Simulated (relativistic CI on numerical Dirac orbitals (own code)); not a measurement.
## Th³⁺: resonant inelastic scattering at the O4,5 edge

Computed with this model: Dirac-Coulomb-Breit CI, KLI orbitals optimised for each configuration, model QED, valence Slater integrals scaled by 0.8, Kramers-Heisenberg scattering through one core-hole configuration in a parametric crystal field; configurations [Rn] 5f → [Xe] 4f14 5d9 5f2 6s2 6p6; 300 K; core-hole width 0.6 eV; summed over polarisations. Incident energies are the highest absorption maxima for each field (at most a few, so the weaker spin-orbit partner edge can be absent), on the computed scale of the free ion. Intensities are in per cent of the strongest line above 0.02 eV; levels within 1 cm⁻¹ are merged; final levels count from the ground level, the first row holds all elastic scattering, lines under 0.4 are left out and each table stops after 24 rows. The scale of the Slater integrals is a model choice and moves the terms in proportion.

Field parameters in Wybourne normalisation; cubic f-shell fields have B⁴₄ = √(5/14) B⁴₀ and B⁶₄ = −√(7/2) B⁶₀. The field is a parameter set, without covalency.

S is read from ⟨S²⟩ = S(S + 1).

D4h, B20 = 2140, B40 = 5650, B44 = 1140, B60 = 550, B64 = 840 cm⁻¹:

```csv
Final level (eV),Degeneracy,Irrep,S,100.6 eV,104.1 eV,105 eV
0.000,2,Γ7,0.50,147.1,130.0,128.5
0.085,2,Γ7,0.50,52.8,85.1,100.0
0.234,2,Γ6,0.50,53.2,76.7,99.0
0.472,2,Γ7,0.50,2.4,1.9,3.9
0.568,2,Γ6,0.50,0.3,1.0,8.6
0.617,2,Γ7,0.50,1.5,1.8,8.5
0.754,2,Γ6,0.50,0.7,1.2,17.4
```

Oh, B40 = 1880, B60 = 1710 cm⁻¹:

```
Final level (eV)  Degeneracy  Irrep     S  100.5 eV  104.1 eV  104.9 eV
           0.000           2     Γ7  0.50      91.6      70.3      99.6
           0.056           4     Γ8  0.50      50.6      74.4     100.0
           0.513           2     Γ7  0.50       1.7       3.4       5.2
           0.515           4     Γ8  0.50       2.0       4.1      15.3
           0.621           2     Γ6  0.50       0.2       0.5       4.7
```

For the first field the strongest loss at the lowest incident energy is the level at 0.23 eV (S = 0.50, against 0.50 in the thermal ground state).
